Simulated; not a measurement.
Values are calculated unless marked as measured or tabulated.
Neutral meitnerium inside a hard spherical wall (all orbitals vanish at R), configuration held at [Rn] 5f14 6d7 7s2 and not refilled when levels cross. Code: a radial shooting solver on a logarithmic mesh with Libxc functionals. Model: scalar-relativistic Kohn-Sham, LDA (Slater exchange, Perdew-Wang correlation), spin-polarised, spherical densities, finite nucleus; open shells are filled with parallel spins first (spin-orbit coupling, left out, can overturn this in heavy ions); Fermi nuclear charge, rms radius 6.02 fm (estimated from 0.836 A^(1/3) + 0.57 fm). Eigenvalues in eV for spin up, with the zero of energy where the potential of the charges vanishes at infinity; a dash marks a level that is unbound or too diffuse for the functional's potential to be trusted. A positive occupied level is held by the wall or, in an anion where self-interaction has pushed it up, behind a barrier. The pressure on the wall is -dE/dV.

| R (bohr) | E (hartree) | kinetic (hartree) | e(6p) | e(5f) | e(7s) | e(6d) | e(7p, empty) | e(7d, empty) | pressure (GPa) |
|---|---|---|---|---|---|---|---|---|---|
| free | -43568.8219 | 56325.532 | -51.399 | -50.191 | -8.780 | -6.718 | -1.295 | - | 0 |
| 20 | -43568.8219 | 56325.532 | -51.399 | -50.191 | -8.780 | -6.718 | -1.295 | 0.953 | < 0.0001 |
| 15 | -43568.8219 | 56325.532 | -51.399 | -50.191 | -8.780 | -6.718 | -1.292 | 1.488 | < 0.0001 |
| 12 | -43568.8218 | 56325.532 | -51.398 | -50.191 | -8.780 | -6.717 | -1.271 | 2.140 | < 0.0001 |
| 10 | -43568.8218 | 56325.533 | -51.392 | -50.184 | -8.775 | -6.712 | -1.199 | 2.990 | 0.00247 |
| 8 | -43568.8205 | 56325.548 | -51.319 | -50.110 | -8.717 | -6.647 | -0.885 | 4.822 | 0.0711 |
| 5 | -43568.7125 | 56326.310 | -49.095 | -47.759 | -6.679 | -4.655 | 3.707 | 16.952 | 15.4 |
| 3.5 | -43567.6733 | 56331.528 | -40.677 | -38.328 | 4.197 | 3.808 | 22.445 | 49.861 | 366 |
| 3 | -43566.0792 | 56338.662 | -33.468 | -29.930 | 16.993 | 12.282 | 42.656 | 79.740 | 1300 |
| 1.5 | -43480.0098 | 56664.606 | 127.15 | 107.32 | 396.25 | 225.72 | 517.92 | 636.65 | 285000 |

Timing: 10 timed runs behind this needed 0.41 to 0.51 s of wall time each (median 0.47 s), on one thread (processor not recorded).
